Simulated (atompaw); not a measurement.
**Plane-wave convergence, PAW (atompaw) potential for H (Z = 1)**

atompaw 4.2.0.5 input, output lines left out:

```
H 1
GGA-PBE scalarrelativistic loggrid 1500 logderivrange -2 5 176
1 0 0 0 0 0
1 0 1
0 0 0
v
0
1.25 1.00 1.00 1.00
y
8
n
custom rrkj vanderbiltortho besselshape
1 0 ultrasoft
1.25
1.25
```

The pseudo-atom Hamiltonian at the reference potential is diagonalised in spherical Bessel functions j_l(qr) that vanish at 20 bohr, with q² up to the cutoff. All-electron valence levels (Ry): 1s -0.4772.

Task: How do the lowest levels (Ry) of each channel move with the cutoff, and are there ghosts?

Result:

```
cutoff (Ry)     s #1    p #1    d #1    d #2    f #1    f #2  Σ f·Δε (mRy)
          8  -0.4533  0.0293  0.0770  0.1845  0.1190  0.2589          23.9
         12  -0.4683  0.0293  0.0770  0.1845  0.1190  0.2589           8.9
         15  -0.4720  0.0293  0.0770  0.1845  0.1190  0.2589           5.2
         21  -0.4761  0.0293  0.0770  0.1845  0.1190  0.2589           1.1
         25  -0.4767  0.0293  0.0770  0.1845  0.1190  0.2589           0.5
         35  -0.4772  0.0293  0.0770  0.1845  0.1190  0.2589           0.0
        400  -0.4772  0.0293  0.0770  0.1845  0.1190  0.2589           0.0
```

Result: no extra level below or beside the all-electron valence levels (s, p, d, f tested); 10 mRy is reached at 12 Ry and 1 mRy at 25 Ry.

The atompaw run behind this took 0.18 s of wall time on one thread (processor not recorded).
